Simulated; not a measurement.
Reactions of `FC#[C][GeH3]`.

Program: an electronic-structure code. Geometries: PBE0-D4/def2-TZVP. ΔE: electronic, gas phase. CCSD(T)/CBS is the MP2 limit (def2-TZVPP, def2-QZVPP) plus CCSD(T) − MP2 in def2-TZVPP, frozen cores. This one scheme is used for every species. For Ge, Se outer-core shells are correlated without core-valence functions, which leaves a few kJ/mol of doubt a bond. Scalar relativity is left out up to krypton. Each species was taken in one conformer, which may not be the lowest.

Q: Order these by ΔE at CCSD(T)/CBS, lowest first. (Estimate.)
A. `FC#[C][GeH3]` + H₂ → `C#[C][GeH3]` + H–F
B. `FC#[C][GeH3]` + `O[SiH2]S` → `O[SiH2][S][GeH3]` + `C#CF`
C. `FC#[C][GeH3]` + `[AlH2][Cl]` → `[Cl][AlH][GeH3]` + `C#CF`
D. `FC#[C][GeH3]` + HCl → `[Cl][GeH3]` + `C#CF`
E. `FC#[C][GeH3]` + `OPO` → `O[P](O)[GeH3]` + `C#CF`
F. `FC#[C][GeH3]` + H₂Se → `FC#C[SeH]` + GeH₄
G. `FC#[C][GeH3]` + `[CH3][GeH3]` → `FC#C[CH2][GeH3]` + GeH₄

A: A (-38.6 kcal/mol), D (-10.8 kcal/mol), B (-6.0 kcal/mol), C (-2.0 kcal/mol), E (+4.7 kcal/mol), G (+11.9 kcal/mol), F (+16.8 kcal/mol).

Largest T1 diagnostic: 0.014, for `O[P](O)[GeH3]`.

Wall-clock times of runs on species here (2 to 10 atoms): PBE0-D4/def2-TZVPP single point (18 runs), 0.05 to 6.5 s each; PBE0-D4/def2-TZVP vibrational analysis (16 runs), 0.15 s to 1.9 min each. They ran on 2 to 4 threads of various AMD EPYC, Arm Neoverse and Intel Xeon processors (where recorded). Some hosts were shared with other jobs. The program was a development build.
